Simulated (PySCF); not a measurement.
PySCF 2.14 output of an unrestricted LDA calculation on a single atom or ion in cc-pVDZ-X2C, with scalar relativity by spin-free X2C-1e:

```
SCF conv_tol = 1e-09
number electrons alpha = 52  beta = 48
    P. A. M. Dirac.,  Math. Proc. Cambridge Philos. Soc. 26, 376 (1930)
    F. Bloch.,  Z. Phys. 57, 545 (1929)
    S. H. Vosko, L. Wilk, and M. Nusair.,  Can. J. Phys. 58, 1200 (1980)
cycle= 1 E= -34709.322768666  delta_E= -0.0204  |g|= 0.341  |ddm|= 0.881
cycle= 2 E= -34709.2683818008  delta_E= 0.0544  |g|= 0.701  |ddm|= 0.492
cycle= 3 E= -34709.3395997666  delta_E= -0.0712  |g|= 0.00627  |ddm|= 0.359
cycle= 4 E= -34709.3396083211  delta_E= -8.55e-06  |g|= 0.00297  |ddm|= 0.00901
cycle= 5 E= -34709.3396099395  delta_E= -1.62e-06  |g|= 0.000133  |ddm|= 0.00328
cycle= 6 E= -34709.3396099437  delta_E= -4.21e-09  |g|= 2.96e-05  |ddm|= 0.000351
cycle= 7 E= -34709.3396099439  delta_E= -2.04e-10  |g|= 7.4e-07  |ddm|= 3.81e-05
converged SCF energy = -34709.3396099439  <S^2> = 6.000226  2S+1 = 5.0000904
```

The run itself started from symmetry-adapted Hartree-Fock orbitals and held the occupation by maximum overlap, on a logarithmic radial grid, so the iterations belong to that start.

Problem. Which element, charge and spin multiplicity is this?

Solution. Fm (fermium, neutral), multiplicity 5; the state was [Rn] 5f12 7s1 7p1, one real determinant (an excited configuration).

⟨L²⟩ = 26.01 against 42 for a pure I term, so this real determinant mixes terms. Spin-orbit coupling, absent here, splits the open shell strongly.
